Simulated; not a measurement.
`[CH3][Hf]([F])([F])[F]` + `OCC(F)(F)F` → `FC(F)(F)C[O][Hf]([F])([F])[F]` + CH₄  (ligand exchange at the Hf–C bond)

Calculated with an electronic-structure code (gas phase, PBE0-D4/def2-TZVP geometries, no zero-point term in ΔE). CBS: MP2 limit from def2 TZ/QZ plus the TZ coupled-cluster correction, frozen cores. This one scheme is used for every species. DFT in def2-TZVPP. def2 core potentials past Kr. For Hf outer-core shells are correlated without core-valence functions, which leaves a few kJ/mol of doubt a bond. Each species was taken in one conformer, which may not be the lowest.

```
           level  ΔE (kJ/mol)
        BHLYP-D4       -188.2
             PBE       -169.3
            BLYP       -178.8
       CAM-B3LYP       -184.6
         LC-ωPBE       -179.3
   CCSD/def2-SVP       -204.6
CCSD(T)/def2-SVP       -205.3
  MP2/def2-TZVPP       -186.4
```

Problem. What does CCSD(T)/CBS give? (Best estimate.)

Solution. The calculation gave: -177.9 kJ/mol. The listed levels differ from it by -10.3, 8.6, -0.9, -6.7, -1.4, -26.7, -27.4, -8.5 kJ/mol.

Largest T1 diagnostic among the species: 0.016.

The D4 term adds −3.9 kJ/mol with B3LYP and −2.5 kJ/mol with PBE0; it sums over pairs of atoms, weighted by their polarisabilities, and B3LYP, whose exchange is more repulsive, gets the larger term. From BLYP to BHLYP (50 % exact exchange), in def2-TZVPP and without D4, ΔE moves by −5.8 kJ/mol. At CCSD(T), def2-SVP lies −27.4 kJ/mol from the extrapolated value and def2-TZVPP −4.3 kJ/mol.

B3LYP here is the variant with VWN-RPA as its local correlation; programs differ in this.

CCSD(T)/CBS has its own doubt, a few kJ/mol and more with outer-core shells, so smaller differences from it don't rank the levels.

Wall-clock times of runs on species here (5 to 12 atoms): BHLYP-D4/def2-TZVPP single point (4 runs), 0.25 to 4.1 s each on 2 to 4 threads, plus one NVIDIA H100 GPU for one of the runs; PBE0-D4/def2-TZVP vibrational analysis (4 runs), 1.7 s to 2.6 min each on 2 to 4 threads, plus one NVIDIA H100 GPU for one of the runs. They ran on various AMD EPYC and Arm Neoverse processors (where recorded). Some hosts and some GPUs were shared, so the times are rough. The program was a development build.
